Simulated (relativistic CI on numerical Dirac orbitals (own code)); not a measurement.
# Inner-shell lines of W XLII

Method of calculation: Dirac-Coulomb-Breit CI, orbitals from a KLI potential per configuration, model QED, valence Slater integrals scaled by 0.9 (own radial code, finite nucleus).

Configurations in the expansion (outside the closed core 1s2 2p6 3s2 3p6 3d10): 2s2 4s2 4p3, 2s 4s2 4p4, 2s 4s2 4p3 5p, 2s2 4s 4p4, 2s 4s 4p5, 2s 4s 4p4 5p. Levels of other configurations are missing.

The table holds the strongest lines. The upper levels have an inner-shell vacancy. Auger decay, open to those above the ionisation limit, is not computed, and radiative decays to configurations outside the model are missing too. Absolute energies can be off by a few tenths of a per cent, and at this charge the scaling can make term splittings too narrow, so close lines can change order. LS names give the leading component, which can be well under half, for lower levels too. Brackets number the levels in order of energy.

| λ (Å) | Upper | Lower | A (s⁻¹) | gA (s⁻¹) |
| --- | --- | --- | --- | --- |
| 1.03819 | 2s 4s2 4p4 4P_5/2 [14] | 2s2 4s2 4p3 2D°_5/2 [3] | 6.47e+13 | 3.88e+14 |
| 1.03804 | 2s 4s2 4p4 2P_3/2 [15] | 2s2 4s2 4p3 2D°_5/2 [3] | 1.28e+14 | 5.11e+14 |
| 1.03796 | 2s 4s2 4p4 2S_1/2 [16] | 2s2 4s2 4p3 2P°_1/2 [4] | 1.50e+14 | 2.99e+14 |
| 1.03791 | 2s 4s2 4p4 2D_5/2 [19] | 2s2 4s2 4p3 2P°_3/2 [6] | 9.86e+13 | 5.92e+14 |
| 1.03772 | 2s 4s2 4p4 4P_5/2 [14] | 2s2 4s2 4p3 4S°_3/2 [2] | 7.76e+13 | 4.66e+14 |
| 1.02985 | 2s 4s2 4p4 2P_3/2 [15] | 2s2 4s2 4p3 2P°_3/2 [1] | 2.13e+14 | 8.51e+14 |
| 1.02951 | 2s 4s2 4p4 2D_5/2 [19] | 2s2 4s2 4p3 2D°_5/2 [3] | 1.09e+14 | 6.51e+14 |
| 1.02944 | 2s 4s2 4p4 4P_3/2 [17] | 2s2 4s2 4p3 4S°_3/2 [2] | 8.63e+13 | 3.45e+14 |
| 1.02942 | 2s 4s2 4p4 2D_3/2 [20] | 2s2 4s2 4p3 2D°_5/2 [3] | 1.39e+14 | 5.56e+14 |
| 1.02932 | 2s 4s2 4p4 2P_1/2 [18] | 2s2 4s2 4p3 4S°_3/2 [2] | 1.75e+14 | 3.50e+14 |
| 1.02932 | 2s 4s 4p5 4P°_5/2 [21] | 2s2 4s 4p4 4P_5/2 [5] | 1.16e+14 | 6.98e+14 |
| 1.0293 | 2s 4s2 4p4 4P_1/2 [22] | 2s2 4s2 4p3 2P°_3/2 [6] | 2.23e+14 | 4.46e+14 |
| 1.0289 | 2s 4s 4p5 2P°_3/2 [23] | 2s2 4s 4p4 4P_5/2 [5] | 1.36e+14 | 5.42e+14 |
| 0.967579 | 2s 4s 4p4 5p 4D°_7/2 [71] | 2s2 4s 4p4 4P_5/2 [5] | 3.84e+13 | 3.07e+14 |
| 0.967268 | 2s 4s2 4p3 5p 2F_7/2 [44] | 2s2 4s2 4p3 2D°_5/2 [3] | 4.03e+13 | 3.22e+14 |
| 0.964104 | 2s 4s2 4p3 5p 2D_5/2 [36] | 2s2 4s2 4p3 2P°_3/2 [1] | 6.04e+13 | 3.63e+14 |
| 0.964064 | 2s 4s 4p4 5p 4P°_5/2 [88] | 2s2 4s 4p4 4P_5/2 [5] | 5.88e+13 | 3.53e+14 |
| 0.963999 | 2s 4s 4p4 5p 4D°_7/2 [89] | 2s2 4s 4p4 4P_5/2 [5] | 4.20e+13 | 3.36e+14 |
| 0.963882 | 2s 4s2 4p3 5p 2F_7/2 [61] | 2s2 4s2 4p3 2D°_5/2 [3] | 4.90e+13 | 3.92e+14 |
| 0.963718 | 2s 4s2 4p3 5p 2D_5/2 [96] | 2s2 4s2 4p3 2P°_3/2 [6] | 6.01e+13 | 3.60e+14 |

Time and hardware: the calculation behind this took 0.54 s of wall time on one thread (processor not recorded).
